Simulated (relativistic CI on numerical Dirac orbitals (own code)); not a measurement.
**Calculated levels, Cm XXIII**

Calculated at this level of theory: Dirac-Coulomb-Breit CI, separate exchange-only KLI orbitals for each configuration, model QED (radiative potential, 1s self-energy scaled to tabulated hydrogen-like ionisation energies), unscaled Slater integrals (own radial code, finite nucleus).

CI space (outside the closed core [Kr] 4d10 4f14): 5s2 5p6 5d6, 5s2 5p6 5d5 5f, 5s2 5p5 5d7, 5s2 5p6 5d5 6s, 5s2 5p6 5d5 5g, 5s 5p6 5d7, 5s2 5p5 5d6 5f, 5s2 5p6 5d5 6p, 5s2 5p6 5d4 5f 6s, 5s2 5p6 5d4 6s 6p, 5s2 5p5 5d6 5g, 5s 5p6 5d6 5f, 5s2 5p6 5d5 7s, 5s2 5p6 5d5 8s, 5s2 5p6 5d4 6s2, 5s2 5p6 5d3 5f 6s2, 5s2 5p6 5d3 5g 6s2, 5s2 5p5 5d4 5f 6s2, 5p6 5d8, 5p5 5d9, 5p5 5d8 5f. Double excitations out of closed p, d and f shells are left out; levels of such configurations are missing from the list, as are those of other unlisted configurations, and high levels can miss mixing partners. These lack a partner that the ground configuration has and come out too high: 5s2 5p5 5d6 5g.

The lowest level is 5s2 5p6 5d6 3F_4, with 38 % of that term; Hund's rules for 5s2 5p6 5d6 give 5D with J = 4, of which the calculation keeps J, while another term leads.

| No. | Configuration | Term | J | E (cm⁻¹) | % | Landé g |
| --- | --- | --- | --- | --- | --- | --- |
| 1 | 5s2 5p6 5d6 | 3F | 4 | 0 | 38 | 1.268 |
| 2 | 5s2 5p6 5d6 | 3P | 2 | 15604 | 39 | 1.286 |
| 3 | 5s2 5p6 5d6 | 3P | 0 | 52841 | 50 |  |
| 4 | 5s2 5p6 5d6 | 5D | 3 | 90511 | 66 | 1.373 |
| 5 | 5s2 5p6 5d6 | 5D | 4 | 95149 | 42 | 1.173 |
| 6 | 5s2 5p6 5d6 | 5D | 1 | 101299 | 51 | 1.300 |
| 7 | 5s2 5p6 5d6 | 3G | 5 | 111315 | 59 | 1.131 |
| 8 | 5s2 5p6 5d6 | 3H | 6 | 111964 | 67 | 1.110 |
| 9 | 5s2 5p6 5d6 | 3F | 2 | 125525 | 49 | 0.966 |
| 10 | 5s2 5p6 5d6 | 3G | 3 | 128159 | 29 | 1.051 |
| 11 | 5s2 5p6 5d6 | 3P | 0 | 146289 | 72 |  |
| 12 | 5s2 5p6 5d6 | 3P | 1 | 154007 | 59 | 1.175 |
| 13 | 5s2 5p6 5d6 | 3D | 2 | 155402 | 35 | 1.139 |
| 14 | 5s2 5p6 5d6 | 1G | 4 | 156052 | 40 | 1.046 |
| 15 | 5s2 5p6 5d6 | 3F | 3 | 160717 | 55 | 1.072 |
| 16 | 5s2 5p6 5d6 | 5D | 2 | 197338 | 56 | 1.444 |
| 17 | 5s2 5p6 5d6 | 5D | 0 | 205016 | 59 |  |
| 18 | 5s2 5p6 5d6 | 3H | 4 | 210263 | 41 | 1.102 |
| 19 | 5s2 5p6 5d6 | 5D | 3 | 216160 | 26 | 1.201 |
| 20 | 5s2 5p6 5d6 | 3H | 5 | 218093 | 59 | 1.098 |
| 21 | 5s2 5p6 5d6 | 1I | 6 | 226001 | 67 | 1.052 |
| 22 | 5s2 5p6 5d6 | 3F | 3 | 230522 | 42 | 0.972 |
| 23 | 5s2 5p6 5d6 | 3D | 1 | 236418 | 47 | 1.020 |
| 24 | 5s2 5p6 5d6 | 1G | 4 | 241942 | 54 | 1.049 |
| 25 | 5s2 5p6 5d6 | 3F | 2 | 244021 | 33 | 1.048 |
| 26 | 5s2 5p6 5d6 | 3F | 2 | 269610 | 68 | 0.882 |
| 27 | 5s2 5p6 5d6 | 3F | 4 | 275520 | 63 | 1.166 |
| 28 | 5s2 5p6 5d6 | 1D | 2 | 312315 | 80 | 1.020 |
| 29 | 5s2 5p6 5d6 | 3P | 1 | 319314 | 64 | 1.499 |
| 30 | 5s2 5p6 5d6 | 1G | 4 | 345292 | 42 | 1.032 |

Energies count from the lowest computed level.

The mean weight of the leading LS term, summed over parents, in these 30 levels is 52 %, and that of the leading jj configuration (from the same eigenvectors) 95 %, so jj coupling describes them better and the LS labels are nominal.

At this charge energies of transitions that change n are usually good to better than 1 %, and those within a shell (Δn = 0) to a few per cent. Terms inside the open d or f shell come out 10 to 20 % too wide with unscaled integrals.

LS names give the leading component of a level, which can be under half, so a name can repeat, a term be missing and a line seem to break the LS rules.

Time and hardware: the calculation behind this took 26 s (wall time) on one thread of Arm Neoverse N1. The host was shared with other jobs.
